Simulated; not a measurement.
The numbers below are computed, except where a source is named.
Mc, configuration [Rn] 5f14 6d10 7p3 7d2 (a chosen configuration; the ground configuration is not known).

Level of theory: Dirac Kohn-Sham, revPBE, spin-unpolarised, spherical densities, point nucleus; open shells are shared between the two j in proportion to 2j + 1 (a radial shooting solver on a logarithmic mesh with Libxc functionals).

Energy parts (eV):
part                       energy
total                 -1393841.05
kinetic                2131741.54
electron-nucleus      -3993678.38
Hartree                 488474.58
exchange-correlation    -20378.78

Orbitals (lengths in bohr, moments of r in powers of bohr; r(90%) holds 90 % of the orbital's charge):
[
 {"orbital": "1s1/2", "occ.": "2", "eigenvalue (eV)": "-208218.5", "<r^4>": "5.047e-08", "<r>": "0.009182", "r(90%)": "0.0177", "<1/r>": "209.5"},
 {"orbital": "2s1/2", "occ.": "2", "eigenvalue (eV)": "-42930.03", "<r^4>": "5.931e-06", "<r>": "0.03775", "r(90%)": "0.0615", "<1/r>": "56.60"},
 {"orbital": "2p1/2", "occ.": "2", "eigenvalue (eV)": "-41563.72", "<r^4>": "3.091e-06", "<r>": "0.02917", "r(90%)": "0.0517", "<1/r>": "56.01"},
 {"orbital": "2p3/2", "occ.": "4", "eigenvalue (eV)": "-28804.35", "<r^4>": "0.00001040", "<r>": "0.04326", "r(90%)": "0.0706", "<1/r>": "29.68"},
 {"orbital": "3s1/2", "occ.": "2", "eigenvalue (eV)": "-11574.43", "<r^4>": "0.0002174", "<r>": "0.1009", "r(90%)": "0.151", "<1/r>": "19.40"},
 {"orbital": "3p1/2", "occ.": "2", "eigenvalue (eV)": "-10981.90", "<r^4>": "0.0001764", "<r>": "0.09337", "r(90%)": "0.144", "<1/r>": "19.15"},
 {"orbital": "3p3/2", "occ.": "4", "eigenvalue (eV)": "-7877.904", "<r^4>": "0.0004220", "<r>": "0.1185", "r(90%)": "0.178", "<1/r>": "12.14"},
 {"orbital": "3d3/2", "occ.": "4", "eigenvalue (eV)": "-7080.272", "<r^4>": "0.0002521", "<r>": "0.1008", "r(90%)": "0.157", "<1/r>": "12.04"},
 {"orbital": "3d5/2", "occ.": "6", "eigenvalue (eV)": "-6574.952", "<r^4>": "0.0003117", "<r>": "0.1075", "r(90%)": "0.166", "<1/r>": "11.09"},
 {"orbital": "4s1/2", "occ.": "2", "eigenvalue (eV)": "-3362.090", "<r^4>": "0.004086", "<r>": "0.2169", "r(90%)": "0.312", "<1/r>": "8.134"},
 {"orbital": "4p1/2", "occ.": "2", "eigenvalue (eV)": "-3084.827", "<r^4>": "0.003958", "<r>": "0.2129", "r(90%)": "0.310", "<1/r>": "7.963"},
 {"orbital": "4p3/2", "occ.": "4", "eigenvalue (eV)": "-2192.349", "<r^4>": "0.008330", "<r>": "0.2584", "r(90%)": "0.373", "<1/r>": "5.595"},
 {"orbital": "4d3/2", "occ.": "4", "eigenvalue (eV)": "-1801.950", "<r^4>": "0.007805", "<r>": "0.2495", "r(90%)": "0.368", "<1/r>": "5.428"},
 {"orbital": "4d5/2", "occ.": "6", "eigenvalue (eV)": "-1663.941", "<r^4>": "0.009266", "<r>": "0.2612", "r(90%)": "0.384", "<1/r>": "5.089"},
 {"orbital": "4f5/2", "occ.": "6", "eigenvalue (eV)": "-1152.722", "<r^4>": "0.007413", "<r>": "0.2401", "r(90%)": "0.365", "<1/r>": "4.879"},
 {"orbital": "4f7/2", "occ.": "8", "eigenvalue (eV)": "-1111.764", "<r^4>": "0.008026", "<r>": "0.2456", "r(90%)": "0.372", "<1/r>": "4.754"},
 {"orbital": "5s1/2", "occ.": "2", "eigenvalue (eV)": "-907.7670", "<r^4>": "0.05813", "<r>": "0.4276", "r(90%)": "0.602", "<1/r>": "3.733"},
 {"orbital": "5p1/2", "occ.": "2", "eigenvalue (eV)": "-785.3630", "<r^4>": "0.06360", "<r>": "0.4347", "r(90%)": "0.616", "<1/r>": "3.597"},
 {"orbital": "5p3/2", "occ.": "4", "eigenvalue (eV)": "-525.0306", "<r^4>": "0.1317", "<r>": "0.5225", "r(90%)": "0.739", "<1/r>": "2.685"},
 {"orbital": "5d3/2", "occ.": "4", "eigenvalue (eV)": "-358.6700", "<r^4>": "0.1696", "<r>": "0.5490", "r(90%)": "0.790", "<1/r>": "2.486"},
 {"orbital": "5d5/2", "occ.": "6", "eigenvalue (eV)": "-322.9686", "<r^4>": "0.2026", "<r>": "0.5741", "r(90%)": "0.825", "<1/r>": "2.346"},
 {"orbital": "6s1/2", "occ.": "2", "eigenvalue (eV)": "-187.8783", "<r^4>": "0.9391", "<r>": "0.8592", "r(90%)": "1.21", "<1/r>": "1.677"},
 {"orbital": "6p1/2", "occ.": "2", "eigenvalue (eV)": "-142.8387", "<r^4>": "1.228", "<r>": "0.9131", "r(90%)": "1.29", "<1/r>": "1.553"},
 {"orbital": "5f5/2", "occ.": "6", "eigenvalue (eV)": "-125.0065", "<r^4>": "0.3888", "<r>": "0.6504", "r(90%)": "0.973", "<1/r>": "1.996"},
 {"orbital": "5f7/2", "occ.": "8", "eigenvalue (eV)": "-117.0832", "<r^4>": "0.4277", "<r>": "0.6656", "r(90%)": "0.996", "<1/r>": "1.944"},
 {"orbital": "6p3/2", "occ.": "4", "eigenvalue (eV)": "-84.7205", "<r^4>": "2.944", "<r>": "1.134", "r(90%)": "1.61", "<1/r>": "1.167"},
 {"orbital": "6d3/2", "occ.": "4", "eigenvalue (eV)": "-34.4099", "<r^4>": "7.503", "<r>": "1.392", "r(90%)": "2.03", "<1/r>": "0.9334"},
 {"orbital": "6d5/2", "occ.": "6", "eigenvalue (eV)": "-29.2782", "<r^4>": "9.720", "<r>": "1.481", "r(90%)": "2.17", "<1/r>": "0.8713"},
 {"orbital": "7p1/2", "occ.": "1", "eigenvalue (eV)": "-16.0614", "<r^4>": "51.86", "<r>": "2.282", "r(90%)": "3.30", "<1/r>": "0.5678"},
 {"orbital": "7p3/2", "occ.": "2", "eigenvalue (eV)": "-8.6834", "<r^4>": "162.2", "<r>": "3.013", "r(90%)": "4.40", "<1/r>": "0.4167"},
 {"orbital": "7d3/2", "occ.": "0.8", "eigenvalue (eV)": "-1.2933", "<r^4>": "2577", "<r>": "5.654", "r(90%)": "8.76", "<1/r>": "0.2219"},
 {"orbital": "7d5/2", "occ.": "1.2", "eigenvalue (eV)": "-1.0963", "<r^4>": "3511", "<r>": "6.110", "r(90%)": "9.47", "<1/r>": "0.2049"}
]

The highest occupied level is 7d5/2 at -1.096 eV. The density falls to 0.001 e/bohr^3 at r = 5.64 bohr.

The calculation behind this took 0.35 s of wall time on one thread (processor not recorded).
